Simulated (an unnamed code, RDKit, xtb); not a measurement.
System: trimethylsilane, C3H10Si, charge 0, multiplicity 1. SMILES: C[SiH](C)C

Atoms: Si1, C2, C3, C4, H5, H6, H7, H8, H9, H10, H11, H12, H13, H14. Bonds: Si1-C2, Si1-C3, Si1-C4, Si1-H5, C2-H6, C2-H7, C2-H8, C3-H9, C3-H10, C3-H11, C4-H12, C4-H13, C4-H14.

Optimised bond lengths (Å) and angles (degrees) at several levels: UFF with RDKit; GFN1-xTB with xtb; GFN2-xTB with xtb; HF/def2-TZVP with the unnamed code; PBE/def2-TZVP with the unnamed code; r2SCAN/def2-TZVP with the unnamed code; wB97X-V/def2-TZVP with the unnamed code.

```tsv
coordinate	UFF	GFN1-xTB	GFN2-xTB	HF/def2-TZVP	PBE/def2-TZVP	r2SCAN/def2-TZVP	wB97X-V/def2-TZVP
Si1-C2	1.867	1.907	1.903	1.882	1.886	1.874	(withheld)
Si1-H5	1.470	1.457	1.475	1.485	1.504	1.494	(withheld)
C2-H6	1.109	1.096	1.086	1.086	1.100	1.093	(withheld)
C2-H8	1.109	1.097	1.087	1.086	1.101	1.094	(withheld)
C2-Si1-C3	109.5	110.2	109.5	110.4	110.5	110.3	110.2
C2-Si1-H5	109.5	108.7	109.5	108.5	108.4	108.6	108.7
Si1-C2-H6	109.4	112.9	111.3	111.1	111.1	111.3	(withheld)
Si1-C2-H8	109.5	112.8	111.5	111.1	111.1	110.9	(withheld)
H6-C2-H7	109.5	105.9	107.5	107.7	107.7	107.7	(withheld)
```

Problem. Fill in the missing entries.

Solution. 
- Si1-C2, wB97X-V/def2-TZVP: 1.877
- Si1-H5, wB97X-V/def2-TZVP: 1.493
- C2-H6, wB97X-V/def2-TZVP: 1.094
- C2-H8, wB97X-V/def2-TZVP: 1.095
- Si1-C2-H6, wB97X-V/def2-TZVP: 111.2
- Si1-C2-H8, wB97X-V/def2-TZVP: 110.8
- H6-C2-H7, wB97X-V/def2-TZVP: 107.8
